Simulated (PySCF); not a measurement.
4-formylbenzonitrile, C₈H₅NO.
Bonds: N1–C2 (triple), C2–C3, C3–C4 (aromatic), C4–C5 (aromatic), C5–C6 (aromatic), C6–C7, C7–O8 (double), C6–C9 (aromatic), C9–C10 (aromatic), C3–C10 (aromatic). Hydrogens: H11 on C4; H12 on C5; H13 on C7; H14 on C9; H15 on C10.

The same species was optimised twice, with GFN2-xTB and with PBE0-D3(BJ)/def2-SVP (PySCF), and the same property calculations (PySCF, gas phase) were run on both structures.

```tsv
coordinate	GFN2-xTB	PBE0-D3(BJ)/def2-SVP	change
C2–C3 (Å)	1.415	1.432	+0.017
N1≡C2 (Å)	1.146	1.159	+0.013
C6–C7 (Å)	1.472	1.483	+0.011
C9–C10 (Å)	1.379	1.389	+0.010
C3–C4 (Å)	1.397	1.406	+0.009
C4–C5 (Å)	1.378	1.386	+0.008
C3–C10 (Å)	1.397	1.403	+0.006
C5–C6 (Å)	1.397	1.400	+0.003
C6–C9 (Å)	1.395	1.397	+0.002
C7=O8 (Å)	1.203	1.204	+0.001
C6–C7–O8 (°)	125.0	124.0	-1.0
C7–C6–C9 (°)	120.6	120.2	-0.4
C5–C6–C9 (°)	119.8	120.1	+0.3
C4–C5–C6 (°)	120.4	120.1	-0.3
C3–C4–C5 (°)	119.5	119.6	+0.1
C4–C3–C10 (°)	120.5	120.4	-0.1
C3–C10–C9 (°)	119.6	119.4	-0.2
C5–C6–C7 (°)	119.6	119.7	+0.1
C5–C6–C7–O8 (°)	0	1	+1
```

Rotational constants: A = 5086, B = 720.6, C = 631.1 MHz (GFN2-xTB) against A = 5036, B = 712.1, C = 623.9 MHz (PBE0-D3(BJ)/def2-SVP). Point groups within 0.08 Å: Cs and Cs.

On the GFN2-xTB structure: HOMO (eV) -8.09 [PBE0/pcSseg-1]; LUMO (eV) -2.83 [PBE0/pcSseg-1]; dipole (D) 2.47 [PBE0/pcSseg-1]; GIAO shielding of N1 (ppm) -56.5 [PBE0/pcSseg-1]; GIAO shielding of C2 (ppm) 63.1 [PBE0/pcSseg-1]; GIAO shielding of C3 (ppm) 63.8 [PBE0/pcSseg-1]; GIAO shielding of C4/C10 (mean) (ppm) 46.6 [PBE0/pcSseg-1]; GIAO shielding of C5/C9 (mean) (ppm) 50.0 [PBE0/pcSseg-1]; GIAO shielding of C6 (ppm) 44.7 [PBE0/pcSseg-1]; GIAO shielding of C7 (ppm) -8.3 [PBE0/pcSseg-1]; GIAO shielding of O8 (ppm) -348.9 [PBE0/pcSseg-1].

**Question.** What do these properties become on the PBE0-D3(BJ)/def2-SVP structure?

**Answer.** 
```json
{"property": "HOMO (eV)", "level": "PBE0/pcSseg-1", "on GFN2-xTB": "-8.09", "on PBE0-D3(BJ)/def2-SVP": "-8.11", "change": "-0.02"}
{"property": "LUMO (eV)", "level": "PBE0/pcSseg-1", "on GFN2-xTB": "-2.83", "on PBE0-D3(BJ)/def2-SVP": "-2.82", "change": "+0.01"}
{"property": "dipole (D)", "level": "PBE0/pcSseg-1", "on GFN2-xTB": "2.47", "on PBE0-D3(BJ)/def2-SVP": "2.57", "change": "+0.10"}
{"property": "energy, GFN2-xTB geometry as zero (kcal/mol)", "level": "PBE0/pcSseg-1", "on GFN2-xTB": "0.0", "on PBE0-D3(BJ)/def2-SVP": "-0.3", "change": "-0.3"}
{"property": "GIAO shielding of N1 (ppm)", "level": "PBE0/pcSseg-1", "on GFN2-xTB": "-56.5", "on PBE0-D3(BJ)/def2-SVP": "-61.9", "change": "-5.4"}
{"property": "GIAO shielding of C2 (ppm)", "level": "PBE0/pcSseg-1", "on GFN2-xTB": "63.1", "on PBE0-D3(BJ)/def2-SVP": "60.8", "change": "-2.3"}
{"property": "GIAO shielding of C3 (ppm)", "level": "PBE0/pcSseg-1", "on GFN2-xTB": "63.8", "on PBE0-D3(BJ)/def2-SVP": "61.1", "change": "-2.7"}
{"property": "GIAO shielding of C4/C10 (mean) (ppm)", "level": "PBE0/pcSseg-1", "on GFN2-xTB": "46.6", "on PBE0-D3(BJ)/def2-SVP": "44.7", "change": "-1.9"}
{"property": "GIAO shielding of C5/C9 (mean) (ppm)", "level": "PBE0/pcSseg-1", "on GFN2-xTB": "50.0", "on PBE0-D3(BJ)/def2-SVP": "48.6", "change": "-1.4"}
{"property": "GIAO shielding of C6 (ppm)", "level": "PBE0/pcSseg-1", "on GFN2-xTB": "44.7", "on PBE0-D3(BJ)/def2-SVP": "43.2", "change": "-1.5"}
{"property": "GIAO shielding of C7 (ppm)", "level": "PBE0/pcSseg-1", "on GFN2-xTB": "-8.3", "on PBE0-D3(BJ)/def2-SVP": "-8.8", "change": "-0.5"}
{"property": "GIAO shielding of O8 (ppm)", "level": "PBE0/pcSseg-1", "on GFN2-xTB": "-348.9", "on PBE0-D3(BJ)/def2-SVP": "-350.7", "change": "-1.8"}
```

The heavy atoms differ by 0.016 Å rms after alignment. Among bonds between heavy atoms C2–C3 changes most (+0.017 Å). Changes are differences of the printed values. Neither structure is proved a minimum here.

The values belong to the conformer `[N:1]#[C:2][c:3]1[cH:4][cH:5][c:6]([CH:7]=[O:8])[cH:9][cH:10]1`: C5–C6–C7–O8 1°.

Wall times with 15 atoms in the input: PBE0/pcSseg-1 NMR shielding (2 runs), 20 to 24 s each; PBE0-D3(BJ)/def2-SVP geometry optimisation, 65 s. They ran on one thread (processor not recorded). The times give a sense of scale, and aren't a controlled comparison.
